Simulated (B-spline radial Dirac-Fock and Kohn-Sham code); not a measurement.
Cross section and asymmetry of the 5p1/2 subshell of Th²⁺

System: Th²⁺, [Rn] 5f1 6d1. The computed 5p1/2 threshold is 252.9 eV; without correlation, outer thresholds are uncertain by 1 to 2 eV. With an open shell the threshold is an average over the terms of the final ion.

Input of the calculation (task.json; shells as n, l, electrons):

```json
{"items": [{
  "Z": 90,
  "q": 2,
  "cfg": [[1, 0, 2], [2, 0, 2], [2, 1, 6], [3, 0, 2], [3, 1, 6], [3, 2, 10], [4, 0, 2], [4, 1, 6], [4, 2, 10], [4, 3, 14], [5, 0, 2], [5, 1, 6], [5, 2, 10], [5, 3, 1], [6, 0, 2], [6, 1, 6], [6, 2, 1]],
  "A": 232,
  "rrms": 5.7848,
  "do": ["binding", "quiet", "photo", "scan"],
  "hv": [37.5, 203.0, 240.0, 710.0, 1253.6, 2000, 5200.0, 6000, 7900.0, 8047.8, 12000, 17479.3, 19800.0, 22162.9, 40000, 53600.0]
}]}
```

Command: `python xray_run.py task.json out`

Method: a relativistic central-field model (Hartree-Slater potential of the initial state, Latter tail, multipole expansion of the photon field, Dirac-Fock thresholds). Computed with a radial atomic solver. Interchannel coupling and autoionising resonances are not included, so magnitudes near threshold are approximate.

Question: How do σ and β run from threshold to 400 eV kinetic energy?

Answer: The cross section shows no minimum in this range. It is largest at the lowest energy, 0.143 Mb. β ranges from -0.06 (at 204.6 eV) to 1.56.

| kinetic energy (eV) | σ (Mb) | β |
| --- | --- | --- |
| 1.5 | 0.143 | 1.56 |
| 1.9 | 0.143 | 1.56 |
| 2.3 | 0.142 | 1.56 |
| 2.9 | 0.141 | 1.56 |
| 3.7 | 0.140 | 1.56 |
| 4.6 | 0.138 | 1.55 |
| 5.7 | 0.136 | 1.54 |
| 7.2 | 0.134 | 1.52 |
| 9.0 | 0.131 | 1.50 |
| 11.2 | 0.127 | 1.46 |
| 14.0 | 0.123 | 1.42 |
| 17.5 | 0.117 | 1.36 |
| 21.9 | 0.111 | 1.29 |
| 27.4 | 0.104 | 1.20 |
| 34.2 | 0.0962 | 1.08 |
| 42.8 | 0.0874 | 0.94 |
| 53.5 | 0.0782 | 0.77 |
| 66.9 | 0.0687 | 0.58 |
| 83.7 | 0.0597 | 0.39 |
| 104.7 | 0.0511 | 0.21 |
| 130.9 | 0.0433 | 0.06 |
| 163.6 | 0.0366 | -0.04 |
| 204.6 | 0.0313 | -0.06 |
| 255.8 | 0.0270 | 0.02 |
| 319.9 | 0.0235 | 0.19 |
| 400.0 | 0.0206 | 0.42 |
